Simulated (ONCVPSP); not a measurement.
strontium: ONCV pseudisation with LDA (Perdew-Wang 92), scalar-relativistic reference atom.

ONCVPSP 4.0.1 input, shortened (lines: element, Z, core and valence counts, functional; n l f; lmax; l rc ep ncon nbas qcut; lloc lpopt rc5 dvloc0; l nproj debl; icmod fcfact rcfact), LDA (Perdew-Wang 92), scalar-relativistic:

```
  Sr 38.00    6    3  -001012      upf
    1    0    2.00
    2    0    2.00
    2    1    6.00
    3    0    2.00
    3    1    6.00
    3    2   10.00
    4    0    2.00
    4    1    6.00
    5    0    2.00
    2
    0    2.45    0.00    4    7    4.90
    1    2.15    0.00    4    8    5.80
    2    2.15    0.33    4    8    4.80
    4    3    1.75    3.00
    0    2    2.50
    1    2    2.50
    2    2    3.20
    1    0.55    0.00
```

In the d channel the program set the typed energies aside and used 0.050, 3.250 Ha.

Q: Does the generator finish with these settings?

A: Yes, a potential is produced and its reference levels are reproduced.

Q: Estimate the cutoffs (Ha) at which the residual kinetic energy of the hardest occupied pseudo-wave falls to 1 and 0.1 mHa per electron.

A: 7.6 Ha and 9.2 Ha. The cutoffs count occupied waves only; projector 2 of the d channel, the hardest unoccupied one, needs 19 Ha at the loose tolerance.

Q: What does a ghost test show?

A: No bound ghost flagged; no localised positive-energy state flagged.

Q: Tests: 4s2 4p6 5s1; 4s2 4p6 5s0; 4s2 4p6 5s1.5; 4s2 4p6 5s1 5p1. Which has the largest error in its energy relative to the reference configuration, and how large is it?

A: 4s2 4p6 5s0, with -4.5 meV (all-electron minus pseudo) on +17.24 eV.

Timing: the ONCVPSP run behind this took 4.9 s on one thread (processor not recorded).
